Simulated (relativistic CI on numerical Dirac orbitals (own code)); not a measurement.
## Radial parameters of Ds XLVII

These numbers are calculated, not measured: Dirac-Coulomb-Breit CI, KLI orbitals optimised for each configuration, model QED (radiative potential, 1s self-energy scaled to tabulated hydrogen-like ionisation energies), unscaled Slater integrals (own radial code, finite nucleus).

Slater integrals F^k, G^k are unscaled and averaged over j, outside the closed core [Kr] 4d10; ζ comes from projecting the Hamiltonian with its Breit term on Σ l·s of the shell.

- 4f14.5s2.5p2: F^2(5p,5p) = 215110, ζ(5p) = 1.2911e+06 cm⁻¹; <r>(5p) = 0.4782, <r^2>(5p) = 0.257 (bohr units).
- 4f14.5s.5p3: F^2(5p,5p) = 215150, G^1(5s,5p) = 267990, ζ(5p) = 1.2878e+06 cm⁻¹; <r>(5s) = 0.4371, <r^2>(5s) = 0.2135, <r>(5p) = 0.478, <r^2>(5p) = 0.2568 (bohr units).
- 4f14.5s2.5p.5d: ζ(5p) = 1.2927e+06, F^2(5p,5d) = 205210, G^1(5p,5d) = 251730, G^3(5p,5d) = 161430, ζ(5d) = 131640 cm⁻¹; <r>(5p) = 0.4782, <r^2>(5p) = 0.257, <r>(5d) = 0.5121, <r^2>(5d) = 0.2956 (bohr units).

Averages of the first 10 configurations, taken without configuration mixing, which lowers the lowest level and can move excited configurations by several eV; other configurations of the list can lie among them:

| Configuration | Parity | States | Average energy above the lowest level (eV) |
| --- | --- | --- | --- |
| 4f14.5s2.5p2 | even | 15 | 319.0 |
| 4f14.5s.5p3 | odd | 40 | 588.2 |
| 4f14.5s2.5p.5d | odd | 60 | 591.2 |
| 4f14.5p4 | even | 15 | 866.8 |
| 4f14.5s2.5d2 | even | 45 | 866.4 |
| 4f14.5s2.5p.5f | even | 84 | 816.2 |
| 4f14.5s.5p2.5d | even | 300 | 856.6 |
| 4f14.5s2.5p.5g | odd | 108 | 1015.0 |
| 4f14.5s2.5f2 | even | 91 | 1314.0 |
| 4f14.5s.5p2.5f | odd | 420 | 1082.0 |

The calculation behind this took 2.2 s of wall time on one thread (processor not recorded).
